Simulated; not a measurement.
A single point on `CC([SiH3])Cl`.

```yaml
crystal:
  periodic: [false, false, false]
  atoms:
    - {symbol: C, position_ang: [-0.717208, 1.222864, -0.073708]}
    - {symbol: C, position_ang: [-0.232180, -0.107123, -0.609561]}
    - {symbol: Si, position_ang: [0.993321, -0.999550, 0.519265]}
    - {symbol: Cl, position_ang: [-1.623185, -1.226795, -0.850556]}
    - {symbol: H, position_ang: [-1.447492, 1.676083, -0.747464]}
    - {symbol: H, position_ang: [-1.184348, 1.107097, 0.906413]}
    - {symbol: H, position_ang: [0.127912, 1.909999, 0.028979]}
    - {symbol: H, position_ang: [0.205086, 0.019346, -1.602426]}
    - {symbol: H, position_ang: [0.343367, -1.246163, 1.830807]}
    - {symbol: H, position_ang: [2.187638, -0.131480, 0.717249]}
    - {symbol: H, position_ang: [1.412489, -2.281179, -0.098298]}
basis:
  gaussian: {orbitals: def2-QZVPP}
correlation: {method: mp2}
```

```sh
$ dft run in.yaml --threads 4 --pin off --events-out ev --progress --plain --max-ram 10444MiB
```

It prints (some lines left out):

```
Functional definition: HF
2718 factors; integrals over basis functions are off by at most 8.4e-4 eV
mean field evaluation 1: about -22537.0121 eV, gradient 2.8e1 eV
mean field evaluation 2: about -22537.1547 eV, gradient 2.8e1 eV
mean field evaluation 4: about -22539.6696 eV, gradient 3.7e0 eV
mean field evaluation 8: about -22539.7195 eV, gradient 2.2e-1 eV
mean field -22539.71976892 eV, -828.3194235370 hartree, gradient 1.6e-6 eV, S^2 0.000000; 0 other end points of the search recorded, 0 dependent functions left out
12 core orbitals not correlated: weight in the atoms' cores, before any rotation towards them, 1.000 or more for the frozen orbitals, at most 0.000 for the correlated occupied ones
reference -22539.71976892 eV, -828.3194235370 hartree; 13, 13 occupied and 439, 439 virtual orbitals, 2718 factors
second order -19.69081288 eV of doubles, -0.00000000 eV of singles
Total energy: -22559.41058180 eV, -829.0430475633 hartree
```

Run time 20 s (4 threads of an Arm Neoverse V1 on a shared host); peak host memory 2.8 GiB.
